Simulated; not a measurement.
Relaxation of CdI2(tzH)2 (C4H6CdI2N6) with RKS PBE-D4/def2-SVP.

```sh
$ dft run in.yaml --threads 6 --pin off --events-out ev --progress --plain --max-ram 7833MiB
```

```yaml
crystal:
  periodic: [false, false, false]
  atoms:
    - {symbol: Cd, position_ang: [1.489430, 0.012950, 1.068760]}
    - {symbol: I, position_ang: [0.717940, 0.054980, 3.631760]}
    - {symbol: I, position_ang: [3.655160, -0.029580, -0.507280]}
    - {symbol: N, position_ang: [0.352420, 1.802140, -0.023910]}
    - {symbol: C, position_ang: [0.552100, 2.661510, -1.044950]}
    - {symbol: C, position_ang: [-0.344990, 3.692090, -0.893790]}
    - {symbol: N, position_ang: [-1.030140, 3.372540, 0.225010]}
    - {symbol: N, position_ang: [-0.591960, 2.234620, 0.728230]}
    - {symbol: H, position_ang: [1.300810, 2.490790, -1.791880]}
    - {symbol: H, position_ang: [-0.530410, 4.575500, -1.465930]}
    - {symbol: H, position_ang: [-1.770670, 3.885350, 0.680880]}
    - {symbol: N, position_ang: [0.110490, -1.801240, 0.365240]}
    - {symbol: C, position_ang: [-0.740110, -2.697450, 0.907620]}
    - {symbol: C, position_ang: [-0.904220, -3.710820, -0.006520]}
    - {symbol: N, position_ang: [-0.128900, -3.344140, -1.049410]}
    - {symbol: N, position_ang: [0.469920, -2.195370, -0.800880]}
    - {symbol: H, position_ang: [-1.160560, -2.560940, 1.883540]}
    - {symbol: H, position_ang: [-1.479910, -4.611050, 0.011750]}
    - {symbol: H, position_ang: [0.033590, -3.831870, -1.918240]}
basis:
  gaussian: {orbitals: def2-SVP}
hamiltonian: {xc: pbe, dispersion: d4}
scf: {lower_state_search: "off"}
output: {orbitals: {seedname: orbitals}}
relax: {f_tol: 0.03, max_steps: 70}
```

It took 87 s on 6 threads of Intel Xeon on a shared host.

Positions (Å) and forces (eV/Å) at steps 1, 2, 3, 4, 5, 6, 7, 8, 9, 10, 11, 12, 13, 16 of 16:

```xyz
19
step=1 energy=-33928.0232 eV
Cd    1.489    0.013    1.069    0.086   -0.007    0.046
I     0.718    0.055    3.632   -0.066   -0.013    0.280
I     3.655   -0.030   -0.507    0.232    0.014   -0.150
N     0.352    1.802   -0.024    0.494   -0.582   -0.092
C     0.552    2.662   -1.045    0.090    0.208   -0.312
C    -0.345    3.692   -0.894    0.141    0.076   -0.269
N    -1.030    3.373    0.225    0.297   -0.008   -0.375
N    -0.592    2.235    0.728   -1.313   -0.450    1.881
H     1.301    2.491   -1.792    0.673   -0.145   -0.607
H    -0.530    4.575   -1.466   -0.161    0.800   -0.520
H    -1.771    3.885    0.681   -0.447    0.224    0.350
N     0.110   -1.801    0.365    0.080    0.568    0.509
C    -0.740   -2.697    0.908   -0.248   -0.217    0.199
C    -0.904   -3.711   -0.007   -0.200   -0.091    0.228
N    -0.129   -3.344   -1.049   -0.237   -0.011    0.415
N     0.470   -2.195   -0.801    1.252    0.538   -1.907
H    -1.161   -2.561    1.884   -0.320    0.116    0.850
H    -1.480   -4.611    0.012   -0.520   -0.815    0.023
H     0.034   -3.832   -1.918    0.166   -0.206   -0.550
19
step=2 energy=-33928.2768 eV
Cd    1.550    0.012    1.111   -0.049   -0.002   -0.035
I     0.780    0.041    3.718    0.009   -0.048   -0.091
I     3.755   -0.016   -0.479   -0.082    0.047    0.036
N     0.283    1.801    0.060    0.253   -0.244   -0.064
C     0.543    2.629   -0.993    0.043    0.056   -0.022
C    -0.348    3.685   -0.910    0.067    0.052   -0.090
N    -1.083    3.405    0.203    0.109    0.045   -0.297
N    -0.699    2.266    0.774   -0.427   -0.072    0.643
H     1.342    2.425   -1.707    0.123   -0.067   -0.061
H    -0.498    4.572   -1.524   -0.044    0.153   -0.083
H    -1.839    3.950    0.620   -0.097    0.011    0.073
N     0.162   -1.797    0.270    0.022    0.243    0.269
C    -0.697   -2.664    0.880   -0.003   -0.055    0.047
C    -0.921   -3.705   -0.005   -0.058   -0.059    0.094
N    -0.167   -3.378   -1.092   -0.235   -0.059    0.209
N     0.473   -2.224   -0.917    0.443    0.101   -0.635
H    -1.071   -2.493    1.891   -0.015    0.064    0.141
H    -1.522   -4.611    0.061   -0.090   -0.156   -0.015
H    -0.044   -3.898   -1.961    0.033   -0.008   -0.120
19
step=3 energy=-33928.3345 eV
Cd    1.537    0.010    1.099   -0.052    0.004   -0.033
I     0.747   -0.049    3.695    0.002   -0.064   -0.042
I     3.721    0.069   -0.509   -0.039    0.062    0.013
N     0.228    1.808    0.169    0.019    0.279   -0.049
C     0.576    2.605   -0.894   -0.184    0.046    0.115
C    -0.315    3.675   -0.913   -0.006   -0.147    0.105
N    -1.137    3.431    0.157    0.176    0.011   -0.108
N    -0.802    2.309    0.814    0.073    0.048   -0.317
H     1.433    2.364   -1.547   -0.174    0.005    0.185
H    -0.419    4.550   -1.570   -0.002   -0.150    0.132
H    -1.924    3.995    0.503    0.172   -0.133   -0.068
N     0.239   -1.799    0.178   -0.030   -0.273    0.036
C    -0.598   -2.637    0.874    0.040   -0.036   -0.211
C    -0.913   -3.696    0.028    0.087    0.148   -0.042
N    -0.229   -3.404   -1.125   -0.032   -0.022    0.199
N     0.473   -2.265   -1.028   -0.268   -0.060    0.174
H    -0.896   -2.427    1.916    0.104    0.005   -0.223
H    -1.537   -4.593    0.152    0.116    0.153   -0.047
H    -0.182   -3.947   -1.997   -0.003    0.125    0.183
19
step=4 energy=-33928.3643 eV
Cd    1.526    0.011    1.093   -0.036    0.002   -0.022
I     0.749   -0.185    3.687    0.003   -0.031   -0.023
I     3.710    0.202   -0.509   -0.018    0.029    0.007
N     0.241    1.821    0.175   -0.156    0.068   -0.111
C     0.606    2.619   -0.878   -0.059    0.052    0.105
C    -0.296    3.675   -0.925    0.005   -0.071    0.107
N    -1.144    3.420    0.118   -0.008   -0.063   -0.109
N    -0.829    2.294    0.773    0.243    0.145   -0.105
H     1.486    2.389   -1.498   -0.076   -0.011    0.109
H    -0.392    4.549   -1.580    0.002   -0.076    0.068
H    -1.947    3.972    0.440    0.083   -0.080   -0.056
N     0.247   -1.810    0.187   -0.162   -0.065   -0.102
C    -0.575   -2.649    0.894    0.078   -0.046   -0.094
C    -0.918   -3.696    0.049    0.098    0.070   -0.031
N    -0.268   -3.395   -1.117   -0.109    0.061    0.031
N     0.423   -2.250   -1.038    0.002   -0.157    0.258
H    -0.835   -2.449    1.944    0.071    0.017   -0.107
H    -1.537   -4.592    0.179    0.062    0.077   -0.021
H    -0.247   -3.926   -1.995   -0.023    0.075    0.095
19
step=5 energy=-33928.3808 eV
Cd    1.508    0.012    1.080    0.012   -0.002    0.012
I     0.767   -0.358    3.674    0.024    0.026   -0.026
I     3.701    0.371   -0.495   -0.013   -0.025    0.028
N     0.242    1.826    0.175   -0.040    0.067    0.148
C     0.649    2.638   -0.846   -0.047    0.002   -0.047
C    -0.268    3.673   -0.937   -0.036   -0.020    0.044
N    -1.165    3.397    0.055    0.019    0.029    0.035
N    -0.854    2.288    0.733    0.046   -0.098   -0.141
H     1.561    2.421   -1.416    0.007   -0.021    0.026
H    -0.350    4.544   -1.591    0.001    0.033   -0.031
H    -1.994    3.928    0.336    0.022    0.001   -0.019
N     0.245   -1.814    0.188    0.128   -0.062   -0.087
C    -0.532   -2.665    0.921   -0.060   -0.001   -0.023
C    -0.922   -3.693    0.078    0.020    0.019   -0.045
N    -0.334   -3.374   -1.112    0.048   -0.024    0.001
N     0.378   -2.245   -1.045   -0.119    0.091    0.086
H    -0.738   -2.475    1.982    0.024    0.023    0.005
H    -1.535   -4.586    0.221   -0.028   -0.033    0.012
H    -0.360   -3.888   -1.998   -0.008   -0.004    0.021
19
step=6 energy=-33928.3869 eV
Cd    1.511    0.012    1.081    0.020   -0.002    0.015
I     0.808   -0.334    3.685    0.001    0.005   -0.019
I     3.726    0.347   -0.464   -0.018   -0.005    0.007
N     0.232    1.821    0.188   -0.052    0.001    0.049
C     0.655    2.634   -0.824    0.010    0.039   -0.019
C    -0.266    3.663   -0.936   -0.030   -0.006    0.015
N    -1.185    3.379    0.033    0.007    0.003    0.002
N    -0.885    2.268    0.713    0.057   -0.061   -0.031
H     1.585    2.423   -1.368   -0.002   -0.008    0.014
H    -0.338    4.536   -1.590    0.003    0.021   -0.021
H    -2.025    3.903    0.294    0.010    0.001   -0.019
N     0.255   -1.809    0.174    0.028    0.002   -0.063
C    -0.512   -2.659    0.918   -0.014   -0.038    0.017
C    -0.921   -3.683    0.079    0.000    0.006   -0.028
N    -0.361   -3.358   -1.122    0.009   -0.001    0.003
N     0.351   -2.228   -1.066   -0.009    0.057    0.057
H    -0.688   -2.474    1.986    0.011    0.009   -0.002
H    -1.533   -4.576    0.231   -0.018   -0.021    0.010
H    -0.409   -3.865   -2.010   -0.013   -0.002    0.013
19
step=7 energy=-33928.3909 eV
Cd    1.525    0.011    1.089    0.009    0.000    0.004
I     0.831   -0.328    3.693   -0.006   -0.001    0.003
I     3.742    0.343   -0.448    0.000    0.000   -0.006
N     0.237    1.808    0.189   -0.054   -0.005    0.002
C     0.679    2.640   -0.801    0.006    0.032    0.005
C    -0.261    3.650   -0.937   -0.023   -0.001    0.028
N    -1.207    3.337   -0.003    0.000   -0.002   -0.040
N    -0.909    2.224    0.674    0.088   -0.025   -0.002
H     1.634    2.451   -1.311   -0.037    0.006    0.020
H    -0.328    4.527   -1.587    0.002    0.004   -0.001
H    -2.068    3.840    0.232    0.026   -0.012   -0.027
N     0.259   -1.797    0.177   -0.018    0.008   -0.048
C    -0.484   -2.662    0.930    0.004   -0.034    0.008
C    -0.923   -3.668    0.084    0.015    0.000   -0.022
N    -0.402   -3.319   -1.129   -0.035    0.004    0.010
N     0.309   -2.189   -1.074    0.035    0.023    0.069
H    -0.622   -2.494    2.007    0.003   -0.006   -0.037
H    -1.531   -4.564    0.239   -0.001   -0.004    0.003
H    -0.481   -3.809   -2.025   -0.015    0.010    0.030
19
step=8 energy=-33928.3918 eV
Cd    1.553    0.011    1.104   -0.007    0.001   -0.008
I     0.867   -0.321    3.710   -0.008   -0.005    0.013
I     3.773    0.337   -0.426    0.007    0.005   -0.011
N     0.256    1.792    0.186   -0.161    0.034   -0.001
C     0.721    2.658   -0.766   -0.075    0.027    0.088
C    -0.253    3.631   -0.939   -0.079   -0.055    0.073
N    -1.243    3.261   -0.067    0.080    0.050   -0.113
N    -0.937    2.150    0.609    0.270   -0.025   -0.082
H     1.713    2.511   -1.225   -0.154    0.031    0.063
H    -0.319    4.516   -1.580   -0.009   -0.010    0.015
H    -2.140    3.723    0.123    0.143   -0.057   -0.056
N     0.265   -1.782    0.194   -0.056   -0.027   -0.138
C    -0.440   -2.675    0.955    0.046   -0.033   -0.081
C    -0.927   -3.647    0.092    0.030    0.051   -0.071
N    -0.474   -3.250   -1.137   -0.066   -0.042    0.096
N     0.243   -2.123   -1.076    0.030    0.025    0.228
H    -0.520   -2.543    2.046    0.001   -0.029   -0.145
H    -1.530   -4.547    0.246    0.009    0.009   -0.009
H    -0.606   -3.702   -2.049   -0.001    0.051    0.138
19
step=9 energy=-33928.3963 eV
Cd    1.551    0.011    1.103    0.004    0.000    0.001
I     0.861   -0.327    3.709   -0.003    0.000    0.003
I     3.769    0.343   -0.432    0.001    0.000   -0.004
N     0.260    1.795    0.183   -0.074    0.025    0.009
C     0.720    2.662   -0.768    0.002    0.003    0.018
C    -0.255    3.634   -0.940   -0.022   -0.012    0.025
N    -1.237    3.264   -0.066    0.004    0.011   -0.029
N    -0.928    2.153    0.611    0.108   -0.023   -0.033
H     1.707    2.517   -1.231   -0.068    0.015    0.025
H    -0.324    4.518   -1.580   -0.001   -0.005    0.007
H    -2.132    3.725    0.127    0.055   -0.020   -0.029
N     0.263   -1.785    0.198   -0.016   -0.021   -0.066
C    -0.443   -2.679    0.954    0.013   -0.005   -0.002
C    -0.929   -3.649    0.091    0.014    0.012   -0.020
N    -0.470   -3.252   -1.132   -0.023   -0.009    0.011
N     0.248   -2.127   -1.069    0.011    0.021    0.094
H    -0.528   -2.549    2.043   -0.002   -0.015   -0.064
H    -1.533   -4.549    0.242    0.005    0.004   -0.002
H    -0.599   -3.704   -2.043   -0.007    0.018    0.055
19
step=10 energy=-33928.3985 eV
Cd    1.562    0.010    1.109    0.005   -0.001    0.003
I     0.870   -0.326    3.715    0.000    0.001    0.000
I     3.779    0.342   -0.429   -0.001   -0.001    0.000
N     0.269    1.789    0.180   -0.031    0.011    0.006
C     0.732    2.670   -0.756    0.012    0.001    0.005
C    -0.254    3.626   -0.940   -0.005   -0.007   -0.001
N    -1.246    3.234   -0.089   -0.010    0.000    0.008
N    -0.930    2.125    0.588    0.033   -0.016   -0.014
H     1.727    2.542   -1.203   -0.015    0.008    0.005
H    -0.325    4.514   -1.576    0.000    0.000    0.001
H    -2.151    3.679    0.088    0.014   -0.001   -0.013
N     0.265   -1.780    0.207   -0.005   -0.009   -0.028
C    -0.429   -2.684    0.961    0.008   -0.002    0.009
C    -0.931   -3.641    0.093   -0.003    0.007   -0.002
N    -0.495   -3.226   -1.131    0.004    0.001   -0.011
N     0.228   -2.103   -1.063   -0.001    0.014    0.031
H    -0.499   -2.569    2.051   -0.001   -0.008   -0.014
H    -1.533   -4.542    0.241    0.000    0.001    0.001
H    -0.641   -3.663   -2.045   -0.006    0.001    0.015
19
step=11 energy=-33928.4005 eV
Cd    1.589    0.010    1.123   -0.002    0.000   -0.001
I     0.898   -0.320    3.731    0.002   -0.001   -0.002
I     3.806    0.338   -0.414    0.000    0.001    0.002
N     0.288    1.772    0.177   -0.052    0.025    0.026
C     0.762    2.684   -0.724   -0.073   -0.003    0.004
C    -0.252    3.604   -0.944    0.002   -0.012    0.043
N    -1.267    3.165   -0.143    0.020   -0.004   -0.033
N    -0.942    2.058    0.534    0.092   -0.002   -0.035
H     1.779    2.598   -1.131   -0.032    0.002    0.014
H    -0.329    4.497   -1.572   -0.002    0.005    0.000
H    -2.196    3.574   -0.003    0.047   -0.015   -0.019
N     0.270   -1.765    0.223    0.008   -0.024   -0.050
C    -0.393   -2.693    0.976   -0.028    0.001   -0.058
C    -0.940   -3.616    0.097    0.038    0.007   -0.001
N    -0.551   -3.162   -1.131   -0.021    0.010    0.022
N     0.179   -2.044   -1.055    0.003    0.003    0.073
H    -0.421   -2.614    2.071    0.000   -0.002   -0.024
H    -1.541   -4.518    0.239   -0.001   -0.005    0.000
H    -0.739   -3.568   -2.053   -0.001    0.014    0.041
19
step=12 energy=-33928.4009 eV
Cd    1.609    0.009    1.134   -0.004    0.000   -0.002
I     0.919   -0.320    3.741    0.003   -0.003   -0.002
I     3.826    0.339   -0.403   -0.001    0.003    0.003
N     0.302    1.763    0.179   -0.091   -0.005   -0.006
C     0.779    2.692   -0.702   -0.078    0.042    0.049
C    -0.250    3.590   -0.944   -0.029   -0.051    0.009
N    -1.281    3.113   -0.184    0.051    0.021   -0.013
N    -0.947    2.010    0.495    0.117    0.004   -0.040
H     1.809    2.636   -1.081   -0.033   -0.001    0.022
H    -0.329    4.487   -1.565   -0.005    0.002   -0.007
H    -2.227    3.494   -0.075    0.070   -0.018   -0.013
N     0.279   -1.757    0.234   -0.039    0.007   -0.074
C    -0.371   -2.696    0.984    0.018   -0.047   -0.071
C    -0.943   -3.599    0.100   -0.011    0.044   -0.014
N    -0.594   -3.115   -1.129    0.014   -0.011    0.039
N     0.146   -2.003   -1.048    0.006   -0.002    0.088
H    -0.371   -2.643    2.081    0.008    0.001   -0.023
H    -1.541   -4.504    0.238   -0.009   -0.002    0.000
H    -0.814   -3.496   -2.054    0.011    0.016    0.055
19
step=13 energy=-33928.4018 eV
Cd    1.609    0.009    1.133   -0.002   -0.001   -0.002
I     0.923   -0.323    3.741    0.002   -0.002    0.000
I     3.827    0.343   -0.401    0.000    0.003    0.002
N     0.301    1.761    0.178   -0.029    0.011    0.014
C     0.779    2.694   -0.699   -0.041    0.011   -0.001
C    -0.251    3.588   -0.946   -0.008   -0.016    0.020
N    -1.281    3.111   -0.186    0.016    0.005   -0.011
N    -0.947    2.008    0.493    0.043   -0.002   -0.023
H     1.810    2.639   -1.074   -0.016   -0.004    0.009
H    -0.331    4.484   -1.569   -0.001   -0.001    0.000
H    -2.226    3.491   -0.079    0.036   -0.008   -0.009
N     0.278   -1.755    0.233    0.005   -0.009   -0.029
C    -0.368   -2.697    0.983   -0.017   -0.013   -0.029
C    -0.946   -3.597    0.100    0.013    0.012   -0.008
N    -0.595   -3.114   -1.128   -0.001   -0.001    0.014
N     0.145   -2.002   -1.047   -0.006    0.003    0.035
H    -0.365   -2.644    2.079    0.003    0.004   -0.011
H    -1.547   -4.500    0.239   -0.001    0.000    0.000
H    -0.816   -3.495   -2.052    0.004    0.008    0.029
19
step=16 energy=-33928.4023 eV
Cd    1.637    0.008    1.149    0.001    0.001    0.000
I     0.968   -0.349    3.758   -0.001   -0.001   -0.001
I     3.860    0.372   -0.371    0.000    0.001   -0.001
N     0.315    1.743    0.184   -0.022    0.005    0.001
C     0.792    2.692   -0.675   -0.007    0.003    0.000
C    -0.256    3.556   -0.954   -0.003   -0.002    0.005
N    -1.294    3.046   -0.230    0.009    0.000   -0.007
N    -0.950    1.951    0.457    0.022   -0.002    0.000
H     1.835    2.668   -1.018   -0.012   -0.001    0.004
H    -0.342    4.451   -1.577    0.000    0.001   -0.001
H    -2.253    3.397   -0.155    0.012   -0.005   -0.001
N     0.291   -1.740    0.241   -0.007   -0.007   -0.017
C    -0.347   -2.691    0.987   -0.004   -0.004   -0.005
C    -0.961   -3.562    0.101    0.004    0.002    0.000
N    -0.639   -3.055   -1.125   -0.003    0.002    0.008
N     0.117   -1.954   -1.040    0.007    0.002    0.012
H    -0.313   -2.663    2.084   -0.001    0.001   -0.009
H    -1.570   -4.460    0.236    0.000    0.000    0.001
H    -0.892   -3.411   -2.050    0.003    0.005    0.010
```

In the def2 sets Cd, I take a core potential; there is no spin–orbit coupling.
